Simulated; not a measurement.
The numbers below are computed, except where a source is named.
Correlation energies from several functionals, in hartree. Species: Hs2+ [Rn] 5f14 6d5 7s1; Sr [Kr] 5s2. Code: a radial shooting solver on a logarithmic mesh with Libxc functionals. Model: non-relativistic Kohn-Sham, PBE, spin-polarised, spherical densities, point nucleus. Every spin shell is full or empty, so the densities are truly spherical. Functionals are evaluated on that one density, not self-consistently.

functional     Hs2+       Sr
PW92        -11.560  -3.4411
PZ          -11.570  -3.4395
Chachiyo    -11.443  -3.3924
PBE         -6.9925  -1.8487
PBEsol      -7.7721  -2.1136
P86         -7.8109  -2.1122
AM05        -10.971  -3.1806
r2SCAN      -7.0469  -1.8716
B95         -8.7544  -2.2314
Tao-Mo      -6.8685  -1.7687

Time and hardware: of two timed runs behind this, the shorter needed 0.29 s of wall time and the longer 0.54 s, on one thread (processor not recorded).
